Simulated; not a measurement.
Ds, configuration [Rn] 5f14 6d8.5 7s1 7p0.5 (fractional occupations, a model configuration). Method: scalar-relativistic Kohn-Sham, r2SCAN, spin-polarised, spherical densities, finite nucleus; open shells are filled with parallel spins first (spin-orbit coupling, left out, can overturn this in heavy ions); meta-GGA in the generalised Kohn-Sham scheme; Fermi nuclear charge, rms radius 6.05 fm (estimated from 0.836 A^(1/3) + 0.57 fm); computed with a radial shooting solver on a logarithmic mesh with Libxc functionals.

Local quantities along the radius. ELF = 1/(1 + alpha^2) is the electron localisation function; alpha = (tau - tau_W)/tau_unif compares the Pauli kinetic energy density with that of the uniform gas (summed over spins); s = |grad rho|/(2 (3 pi^2)^(1/3) rho^(4/3)) is the reduced gradient. tau is taken from the large components.

r (bohr)     ELF    alpha       s
0.0008901  1.000  0.01656   1.009
0.001236   1.000  0.02184  0.8869
0.001729   0.999  0.03076  0.8004
0.0024     0.998  0.04632  0.7503
0.003332   0.994  0.07685  0.7326
0.004662   0.979   0.1464  0.7464
0.006472   0.910   0.3143  0.7805
0.009057   0.649   0.7362  0.7818
0.01257    0.359    1.336  0.6194
0.01745    0.407    1.208  0.3501
0.02442    0.681   0.6840  0.2958
0.0339     0.740   0.5932  0.4110
0.04744    0.458    1.089  0.4676
0.06586    0.403    1.217  0.2274
0.09143    0.687   0.6750  0.2617
0.1279     0.481    1.039  0.4225
0.1776     0.431    1.148  0.1694
0.2485     0.704   0.6477  0.3296
0.345      0.338    1.399  0.5017
0.4789     0.555   0.8946  0.2017
0.6702     0.582   0.8475  0.4183
0.9303     0.441    1.125  0.4820
1.302      0.542   0.9197  0.5455
1.807      0.469    1.063  0.7210
2.509      0.372    1.300  0.9969
3.511      0.214    1.919   1.640
4.873      0.068    3.696   2.624
6.819      0.041    4.866   3.847
9.467      0.016    7.891   7.599
13.14      0.001    30.64   21.21

On this mesh the ELF has minima near r = 0.015, 0.056, 0.15, 0.41, 0.93 bohr, which separate the shells, and maxima near 0.029 (0.75), 0.091 (0.69), 0.25 (0.70), 0.57 (0.65), 1.3 (0.54).

The run behind this needed 0.35 s on one thread (processor not recorded).
